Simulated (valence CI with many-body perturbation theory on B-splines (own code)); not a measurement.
**E1 line list for Bh⁹⁴⁺**

Computed by valence CI with perturbative core correlation (CI+MBPT): three valence electrons over a frozen Dirac-Fock core [Ne], a basis of 11 s, 11 p, 10 d, 8 f, 5 g, 2 h functions for each j, with the one-electron correlation potential Σ1 (screened to all orders), the two-electron term Σ2, the three-electron term Σ3, Breit, model QED; selected single and double excitations, second order for the rest, scaled by the run's own slope (own B-spline code, finite nucleus).

No measured spectrum was set against this ion. As an estimate, large intervals hold to a few tenths of a per cent, small ones and those within an open d or f shell to about a per cent.

Lines 1 to 50 of 571 in falling wavelength, among levels below 78079 × 10³ cm⁻¹, chosen from the strongest by gf and those to the six lowest levels. Wavelengths and rates use the calculated energies. Electric multipoles are in the length gauge, E1 and E2 with the static RPA response of the core. Weak lines are less certain than strong ones. Lines between different terms over intervals too small for the method are left out, as are lines whose strength nearly cancels. The highest levels of a list are the least certain.

Levels are named by their leading jj configuration (3d3/2^4 stands for four electrons in 3d with j = 3/2), which in mixed levels can hold well under half, so a name can repeat and another be missing. Letters in brackets count levels of one name in rising energy.

```csv
λ vac (Å),Upper,Lower,A (s⁻¹),log gf,Branch %
78.82,(3s^2 4f7/2) J=7/2,(3s^2 4d5/2) J=5/2,3.60e+10,-0.57,0.0
48.02,(3s 3p1/2 3p3/2) J=3/2 [a],(3s^2 3p3/2) J=3/2,4.01e+09,-2.26,0.5
46.38,(3s^2 4f5/2) J=5/2,(3s^2 4d3/2) J=3/2,1.09e+11,-0.68,0.0
46.38,(3s 3p1/2 4f5/2) J=5/2,(3s 3p1/2 4d3/2) J=3/2 [a],2.09e+11,-0.39,0.0
44.10,(3s 3p1/2 3d3/2) J=3/2 [a],(3s 3p1/2 3p3/2) J=3/2 [b],3.27e+09,-2.42,2.7
43.68,(3s 3p1/2 4d5/2) J=7/2,(3s^2 4d5/2) J=5/2,2.08e+11,-0.32,0.0
42.93,(3s 3p1/2 3p3/2) J=5/2,(3s^2 3p3/2) J=3/2,4.05e+10,-1.17,83.6
42.44,(3s 3p1/2 4d3/2) J=5/2,(3s^2 4d3/2) J=3/2,1.88e+11,-0.52,0.1
41.89,(3p1/2 3d5/2^2) J=9/2,(3s 3d5/2^2) J=7/2,7.31e+10,-0.72,1.9
40.94,(3s 3p1/2 3d3/2) J=3/2 [a],(3s 3p1/2 3p3/2) J=5/2,3.50e+09,-2.45,2.9
39.93,(3s 3p1/2 3p3/2) J=3/2 [b],(3s^2 3p3/2) J=3/2,6.47e+10,-1.21,0.6
39.65,(3s 3p1/2^2) J=1/2,(3s^2 3p1/2) J=1/2,1.04e+11,-1.31,100.0
39.45,(3s 3p1/2 3d3/2) J=5/2,(3s 3p1/2 3p3/2) J=3/2 [b],3.02e+10,-1.37,35.9
38.84,(3p1/2^2 3p3/2) J=3/2,(3s 3p1/2 3p3/2) J=3/2 [b],9.21e+10,-1.08,1.5
38.47,(3s 3p1/2 4d5/2) J=5/2 [b],(3s 3p1/2 4p3/2) J=3/2 [b],5.20e+11,-0.16,0.1
38.26,(3s 3p1/2 4d5/2) J=5/2 [a],(3s 3p1/2 4p3/2) J=3/2 [a],6.26e+11,-0.08,0.1
38.07,(3p1/2 3d5/2^2) J=7/2,(3s 3d5/2^2) J=9/2,9.87e+10,-0.77,2.2
38.02,(3p1/2 3d3/2 3d5/2) J=7/2 [b],(3s 3d3/2 3d5/2) J=9/2,8.75e+10,-0.82,0.1
37.60,(3s^2 4d5/2) J=5/2,(3s^2 4p3/2) J=3/2,7.30e+11,-0.03,0.1
37.46,(3s 3p1/2 4d5/2) J=7/2,(3s 3p1/2 4p3/2) J=5/2,4.25e+11,-0.15,0.1
37.29,(3s 3p1/2 4d5/2) J=5/2 [b],(3s 3p1/2 4p3/2) J=5/2,1.65e+11,-0.69,0.0
37.19,(3s 3p1/2 3d3/2) J=3/2 [a],(3s 3p1/2 3p3/2) J=3/2 [a],2.22e+10,-1.73,18.6
36.91,(3s 3p1/2 3d3/2) J=5/2,(3s 3p1/2 3p3/2) J=5/2,2.06e+10,-1.60,24.4
36.72,(3s 3p1/2 3p3/2) J=1/2,(3s^2 3p3/2) J=3/2,7.58e+10,-1.51,0.1
36.37,(3p1/2^2 3p3/2) J=3/2,(3s 3p1/2 3p3/2) J=5/2,1.34e+11,-0.97,2.1
36.33,(3p1/2 3p3/2 3d3/2) J=5/2 [b],(3s 3p3/2 3d3/2) J=7/2,1.18e+11,-0.85,0.1
36.26,(3p1/2^2 3d3/2) J=3/2,(3s 3p1/2 3d3/2) J=5/2,1.66e+11,-0.88,43.3
36.23,(3p1/2 3p3/2 3d5/2) J=7/2,(3s 3p3/2 3d5/2) J=9/2,1.14e+11,-0.75,0.2
36.04,(3p1/2^2 3d5/2) J=5/2,(3s 3p1/2 3d5/2) J=7/2,1.52e+11,-0.75,6.7
36.04,(3p1/2^2 4p3/2) J=3/2,(3s 3p1/2 4p3/2) J=1/2,5.00e+11,-0.41,0.1
35.82,(3p1/2^2 4p3/2) J=3/2,(3s 3p1/2 4p3/2) J=3/2 [b],2.86e+11,-0.66,0.1
35.71,(3p1/2 3p3/2 3d5/2) J=9/2,(3s 3p3/2 3d5/2) J=9/2,8.01e+10,-0.82,0.4
34.16,(3s 3p1/2 3d3/2) J=1/2,(3s 3p1/2 3p3/2) J=3/2 [b],7.46e+09,-2.58,0.0
33.38,(3p1/2^2 3p3/2) J=3/2,(3s 3p1/2 3p3/2) J=3/2 [a],2.10e+10,-1.85,0.3
31.94,(3s 3p1/2 3d3/2) J=3/2 [b],(3s 3p1/2 3p3/2) J=3/2 [b],1.80e+09,-2.96,0.0
31.90,(3s^2 3d3/2) J=3/2,(3s^2 3p3/2) J=3/2,5.74e+08,-3.46,0.0
30.25,(3s 3p1/2 3d3/2) J=3/2 [b],(3s 3p1/2 3p3/2) J=5/2,3.85e+10,-1.68,0.0
29.86,(3s 3p1/2 3d3/2) J=1/2,(3s 3p1/2 3p3/2) J=3/2 [a],1.34e+10,-2.45,0.0
17.06,(3p3/2 3d5/2^2) J=5/2 [a],(3p3/2^2 3d5/2) J=3/2,6.14e+11,-0.79,0.7
17.02,(3p1/2 3d5/2^2) J=9/2,(3s 3d3/2 3d5/2) J=7/2 [c],4.24e+11,-0.73,11.0
16.63,(3s 3p3/2 3d5/2) J=3/2 [a],(3s 3p3/2^2) J=3/2,7.88e+11,-0.88,6.2
16.51,(3s 3d5/2^2) J=5/2,(3s 3p3/2 3d5/2) J=3/2 [b],5.83e+11,-0.85,10.7
16.43,(3s 3d5/2^2) J=9/2,(3s 3p3/2 3d5/2) J=7/2 [b],5.31e+11,-0.67,11.2
16.38,(3d3/2 3d5/2^2) J=7/2 [a],(3p3/2 3d3/2 3d5/2) J=5/2 [c],1.26e+12,-0.39,1.9
16.33,(3p1/2 3d3/2 3d5/2) J=7/2 [b],(3s 3d3/2^2) J=5/2,5.81e+11,-0.73,0.7
16.29,(3p1/2 3d5/2^2) J=9/2,(3s 3d3/2 3d5/2) J=7/2 [b],8.15e+11,-0.49,21.1
16.28,(3s 3d5/2^2) J=7/2,(3s 3p3/2 3d5/2) J=5/2 [b],2.76e+12,-0.06,44.0
16.22,(3d3/2 3d5/2^2) J=9/2,(3p3/2 3d3/2 3d5/2) J=7/2 [c],2.45e+12,-0.02,3.8
16.20,(3d3/2 3d5/2^2) J=7/2 [b],(3p3/2 3d3/2 3d5/2) J=5/2 [d],1.21e+12,-0.42,1.9
16.13,(3p3/2 3d5/2^2) J=11/2,(3p3/2^2 3d5/2) J=9/2,1.20e+12,-0.25,1.5
```

Time and hardware: the run behind this took 82 s on one thread of Arm Neoverse V1. The host was shared with other jobs.
